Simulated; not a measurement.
The gradient vanishes at this geometry of H4OSi3 (point group C2).

```xyz
8

O     -0.7320     2.9312     0.1254
Si    -1.0110    -0.7716    -0.1277
Si     1.2571    -0.2144     0.0857
Si    -0.3642     1.4587     0.0624
H     -1.5265    -0.9197     1.2671
H     -1.7035    -1.7070    -1.0554
H      1.7533     0.0092    -1.3060
H      2.3263    -0.7865     0.9487
```
Charge 0, spin multiplicity 1.

Question: Is this stationary point a minimum or a saddle point for PBE0/def2-TZVP, restricted? Give the evidence from the Hessian.

Answer: Minimum. Harmonic wavenumbers (cm⁻¹): 116, 167, 204, 261, 344, 370, 472, 518, 552, 618, 660, 885 (the lowest ones). Another start of this set ends 23.6 kcal/mol lower at this level (bonds 4 H–Si, 2 O–Si, 2 Si–Si; C1).
